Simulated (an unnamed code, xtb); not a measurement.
## Ligand exchange: H2 + Si2H6O2 → H2O + SiH2(OH)(SiH3)

Species: H2 (hydrogen), singlet; Si2H6O2 `O[SiH2][SiH2]O`, singlet; H2O (water) `O`, singlet; SiH2(OH)(SiH3) (disilanol), singlet. The partners trade H for OH: H–H and Si–OH bonds give way to H–OH and Si–H.

Shapes, held fixed at every level: PBE0-D4/def2-TZVP. Flexible molecules stand in one conformer, not always the lowest. Programs: unnamed code, xtb 6.7.1. Electronic energies: no zero-point or thermal term.

(1) Estimate ΔE of this reaction.

## Answers

(1) The highest level, CCSD(T)/CBS estimate, gives ΔE = +57.0 kJ/mol; the levels span +53.3 to +82.9. The column of differences is taken from that level and isn't an error. No measured value is set beside it here. The CBS estimate extrapolates MP2 from def2-TZVPP and def2-QZVPP and adds CCSD(T) − MP2 in the triple-zeta set, cores frozen; for H2 it overshoots the exact energy by about 1 mEh. Core time is wall time times threads, on shared x86 and Arm servers, and rough.

```
                level                   kind  ΔE (kJ/mol)  less CCSD(T)/CBS estimate core time (sum over the molecules)
             GFN2-xTB         semi-empirical        +82.9                      +25.9                                  –
     SPW92/def2-TZVPP                    LDA        +56.4                       -0.6                              7.4 s
  BHLYP-D4/def2-TZVPP          global hybrid        +60.7                       +3.7                               15 s
r2SCAN0-D4/def2-TZVPP          global hybrid        +58.7                       +1.7                               24 s
    B2PLYP/def2-TZVPP          double hybrid        +58.5                       +1.5                               26 s
   CCSD(T)/def2-TZVPP  coupled cluster or CI        +55.6                       -1.4                            4.1 min
      CCSD/def2-TZVPP  coupled cluster or CI        +53.3                       -3.7                                  –
 CCSD(T)/CBS estimate  coupled cluster or CI        +57.0                        0.0                            5.5 min
```

Run times: on 1 to 2 threads of various AMD EPYC, Arm Neoverse and Intel Xeon processors (where recorded), plus one NVIDIA H100 GPU for one of the runs. Among them: r2SCAN0-D4/def2-TZVPP single point in the unnamed code (4 runs, 2 to 10 atoms), 0.15 to 8.5 s each on 2 threads. The times give a sense of scale, and aren't a controlled comparison. Some hosts and some GPUs were shared with other jobs. The unnamed code was a development build.
